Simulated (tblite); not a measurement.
Species: C4H14O2Si2.
Numbering: `[CH3:1][CH2:2][Si@@H:3]([O:4][CH3:5])[O:6][SiH2:7][CH3:8]` (hydrogens: H9, H10, H11 on C1; H12, H13 on C2; H14 on Si3; H15, H16, H17 on C5; H18, H19 on Si7; H20, H21, H22 on C8)

Computed geometry: GFN2-xTB, gas phase.

**Question.** What internal coordinates does the optimisation give?

**Answer.** 
```json
{"bond": "C1–C2", "length (pm)": "152.6", "order": "single"}
{"bond": "C2–Si3", "length (pm)": "189.3", "order": "single"}
{"bond": "Si3–O4", "length (pm)": "162.3", "order": "single"}
{"bond": "O4–C5", "length (pm)": "139.8", "order": "single"}
{"bond": "Si3–O6", "length (pm)": "162.7", "order": "single"}
{"bond": "O6–Si7", "length (pm)": "162.4", "order": "single"}
{"bond": "Si7–C8", "length (pm)": "189.9", "order": "single"}
{"bond": "C1–H9, C1–H10, C1–H11", "length (pm)": "108.8", "order": "single"}
{"bond": "C2–H12", "length (pm)": "109.0", "order": "single"}
{"bond": "C2–H13", "length (pm)": "108.9", "order": "single"}
{"bond": "Si3–H14", "length (pm)": "146.2", "order": "single"}
{"bond": "C5–H15, C5–H16, C5–H17", "length (pm)": "109.2", "order": "single"}
{"bond": "Si7–H18", "length (pm)": "146.6", "order": "single"}
{"bond": "Si7–H19", "length (pm)": "146.4", "order": "single"}
{"bond": "C8–H20, C8–H21, C8–H22", "length (pm)": "108.7", "order": "single"}
```

Bonds in one row agree within 1 pm and their mean is given. Orders are formal, as drawn. A selection of angles:
```json
{"angle": "C1–C2–Si3", "degrees": "114.1"}
{"angle": "C2–Si3–O4", "degrees": "104.2"}
{"angle": "C2–Si3–O6", "degrees": "112.3"}
{"angle": "O4–Si3–O6", "degrees": "111.0"}
{"angle": "Si3–O4–C5", "degrees": "127.5"}
{"angle": "Si3–O6–Si7", "degrees": "155.9"}
{"angle": "O6–Si7–C8", "degrees": "110.8"}
```

Dihedral angles: C1–C2–Si3–O4 -58° (synclinal); C2–Si3–O4–C5 169° (antiperiplanar); C2–Si3–O6–Si7 -57° (synclinal); Si3–O6–Si7–C8 -49° (synclinal).

O6 (siloxane oxygen) is bent (angle 155.9°). Of the pairs four or more bonds apart, Si7···H9 is among the closest relative to their van der Waals radii: 3.39 Å, 103 % of the sum of Bondi's values. Si3 (oxygen-bound silicon) is distorted tetrahedral (angles from 101.6° to 114.7°). Si7 (oxygen-bound silicon) is distorted tetrahedral (angles from 103.2° to 112.6°).

Point group: C1 (no symmetry element, even within 0.4 Å). Its lowest GFN2-xTB frequency is 14 cm⁻¹, too small to tell a flat minimum from a shallow saddle. One conformer, not necessarily the lowest. 3 starts were optimised and ended at 0.00, 0.31 and 1.06 kcal/mol (GFN2-xTB); the lowest of these is shown.

Wall times with 22 atoms in the input: GFN2-xTB harmonic vibrations run, 1.1 s; GFN2-xTB geometry optimisation, 1.7 s. They ran on one thread of Arm Neoverse V1. Each time covers all that its run computed. The hosts were shared with other jobs, which can slow a run.
